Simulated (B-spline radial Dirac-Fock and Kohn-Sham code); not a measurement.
**X-ray scattering factor of Bh⁷⁰⁺**

System: Bh⁷⁰⁺, configuration [Kr] 4d1 (predicted ground configuration).

Method: Dirac-Fock orbitals of the configuration average with a finite nucleus. Computed with an atomic code on a B-spline grid. f₀ is the Fourier transform of the spherical electron density, S the Waller-Hartree incoherent function, and s = sin θ/λ.

```tsv
s (Å⁻¹)	f₀	S
0	37.000	0.000
0.05	36.984	0.016
0.1	36.934	0.065
0.15	36.852	0.145
0.2	36.738	0.256
0.25	36.592	0.398
0.3	36.415	0.568
0.35	36.208	0.766
0.4	35.971	0.989
0.45	35.706	1.237
0.5	35.415	1.507
0.6	34.755	2.105
0.7	34.005	2.768
0.8	33.176	3.480
0.9	32.282	4.224
1	31.336	4.989
1.1	30.351	5.762
1.2	29.342	6.536
1.4	27.298	8.060
1.6	25.290	9.529
1.8	23.384	10.929
2	21.623	12.254
2.5	17.950	15.200
3	15.200	17.599
3.5	13.058	19.558
4	11.275	21.246
5	8.454	24.150
6	6.602	26.541
```

f₀ starts at the number of electrons, 37, and has fallen to half at s ≈ 2.43 Å⁻¹. The sum of ⟨r²⟩ over the electrons is 0.8948 bohr².
